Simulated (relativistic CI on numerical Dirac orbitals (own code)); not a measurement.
One change at a time: Rf⁸⁷⁺

Base calculation: Dirac-Coulomb-Breit CI, separate exchange-only KLI orbitals for each configuration, a model potential for QED, unscaled Slater integrals.

Configurations in the expansion (outside the closed core [Ne]): 3s²3p⁵, 3s²3p⁴3d, 3s3p⁶, 3s3p⁵3d, 3s3p⁴3d², 3p⁶3d, 3s²3p⁴4s, 3s²3p³3d4p, 3s²3p⁴4p, 3s3p⁴3d4s, 3p⁶4s, 3s²3p⁴4d, 3s²3p⁴4f, 3p⁶4p, 3s3p⁵4s, 3s3p⁵4p, 3p⁵3d4p, 3s3p⁵4d, 3s3p⁵4f, 3s²3p⁴5s, 3s²3p³4s4p, 3s²3p⁴5p, 3s²3p⁴5d, 3s²3p⁴5f, 3s²3p⁴5g, 3s3p⁴4s², 3s²3p⁴6s, 3s3p⁵5s, 3s²3p³3d², 3s²3p²3d³, 3s3p³3d³, 3s²3p²3d²4s, 3s²3p²3d²4p, 3s²3p²3d²4d, 3p⁵3d², 3p⁴3d³, 3p⁴3d²4s, 3p⁴3d²4p, 3p⁴3d²4d, 3s²3p³3d4s, 3s3p³3d²4s, 3s²3p²3d4s², 3s²3p²3d4s4p, 3s²3p²3d4s4d, 3p⁵3d4s, 3p⁴3d4s², 3p⁴3d4s4p, 3p⁴3d4s4d, 3s²3p³4s², 3s3p³3d4s², 3s²3p²4s²4p, 3s²3p²4s²4d, 3s²3p³4p², 3s²3p²3d4p², 3s3p³3d4p², 3s²3p²4s4p², 3s²3p²4p³, 3s²3p²4p²4d. Double excitations out of closed p, d and f shells are left out; levels of such configurations are missing from the list, as are those of other unlisted configurations, and high levels can miss mixing partners. These lack a partner that the ground configuration has and come out too high: 3s²3p⁴4f, 3s3p⁵4p, 3s3p⁵4d, 3s3p⁵4f, 3s²3p⁴5s.

Variants: (1) configuration mixing switched off; (2) Breit term removed. Shifts of the energy above 3s²3p⁵ ²P°3/2, in eV, for the lowest level and the first level of each name with at least 55 % of one term (blank where a level changes its place among those of its configuration and J or its character, or is not in the variant):

| Level | Base | Δ(1) | Δ(2) |
| --- | --- | --- | --- |
| 3s²3p⁵ ²P°3/2 | 0.00 | 0.00 | 0.00 |
| 3s²3p⁴3d ⁴F9/2 | 751.80 | -3.67 | +12.92 |
| 3s²3p⁴3d ²P1/2 | 768.10 | -1.48 | +10.14 |
| 3s²3p⁴3d ²D5/2 | 798.54 | -2.91 | +9.32 |
| 3s²3p⁵ ²P°1/2 | 1943.16 | +2.82 | +18.37 |
| 3s²3p⁴3d ⁴D1/2 | 2297.54 | -8.06 | +19.35 |

At this charge energies of transitions that change n are usually good to better than 1 %, and those within a shell (Δn = 0) to a few per cent.

Ionisation energy from the two ground configurations alone: base 13186.7 eV; Breit term removed 13206.6 eV. The NIST ASD value (theoretical) is 13190 eV.

LS names give the leading component of a level, which can be under half, so a name can repeat, a term be missing and a line seem to break the LS rules.

Run times: 3 timed runs behind this needed 6.8 to 8.3 s of wall time each, on one thread of Intel Xeon 6975P-C (Granite Rapids). The hosts were shared with other jobs.
